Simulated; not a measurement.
PBE against PBE0 for [SnF4]+, multiplicity 2. Each level is taken at its own relaxed geometries (where no basis is named, def2-TZVP with def2 ECPs; DFT functionals carry a dispersion term only where D3 is named).

The structure compared is the lowest at PBE0 among those that both levels reach and that pass the checks made (modes over 15 cm⁻¹, clear bonding, no singlet with degenerate open orbitals and, where defined, T1 under 0.022 for singlets or 0.03 for open shells and <S²> within 0.1 of the pure value). Its geometry at PBE0:

```xyz
5

F     -1.2291    -0.9428    -0.6744
Sn     0.3223    -0.0093     0.1092
F     -1.3346     1.0177    -0.1937
F      0.6029    -0.4282     1.8746
F      1.6385     0.3627    -1.1156
```
Charge +1, spin multiplicity 2.

```
quantity                                 PBE   PBE0  PBE − PBE0
-------------------------------------  -----  -----  ----------
shortest F–Sn bond (Å)                 1.865  1.836      +0.029
longest F–Sn bond (Å)                  2.008  1.973      +0.035
highest mode (cm⁻¹)                      712    767         -55
harmonic zero-point energy (kcal/mol)   4.36   4.65       -0.29
```

The ab initio and DFT runs are unrestricted. Only some starts were tried; other isomers or loose complexes may lie lower. Modes are matched by rank, not by symmetry. 

PBE0 is itself an approximate functional, so these are differences between two approximations. Differences are taken before rounding.
Like structures have the same bonds, angles within 12° and torsions within 30°; open shells and d-metal species must also agree within 0.045 Å and 12 % in the top mode, and such a diatomic may not be both longer by over 0.015 Å and stiffer by over 3 % at one level, to screen out the grossest mismatches of electronic state.
Spin–orbit coupling is left out, which matters for heavy atoms.
Bonds are judged by distance (1.2 times the sum of covalent radii, 1.32 for bridging hydrogen, 1.5 where pieces are held stiffly; atoms across a flat four-ring of two O, N, S or halogen bridges, and doubly bridged s-block atoms, are not joined).
